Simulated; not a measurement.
Task: Successive ionisation energies (eV) of one element, from differences of total energies of ions in their ground configurations, starting at charge 74: 9575.2, 9762.6, 9950.2, 10137.6, 10324.8, 11381.9, 11546.6. Calculated with a radial shooting solver on a logarithmic mesh with Libxc functionals: scalar-relativistic Kohn-Sham, SCAN, spin-polarised, spherical densities, finite nucleus; open shells are filled with parallel spins first (spin-orbit coupling, left out, can overturn this in heavy ions); meta-GGA in the generalised Kohn-Sham scheme; Fermi nuclear charge, rms radius 5.82 fm (estimated from 0.836 A^(1/3) + 0.57 fm). Which element is it?

Result: Berkelium (Z = 97). The first species listed is Bk74+ in [Ar] 3d5, the last Bk80+ in [Ne] 3s2 3p5.

Cost: 8 timed runs behind this took 0.16 to 5.3 s of wall time each (median 0.16 s), on one thread (processor not recorded).
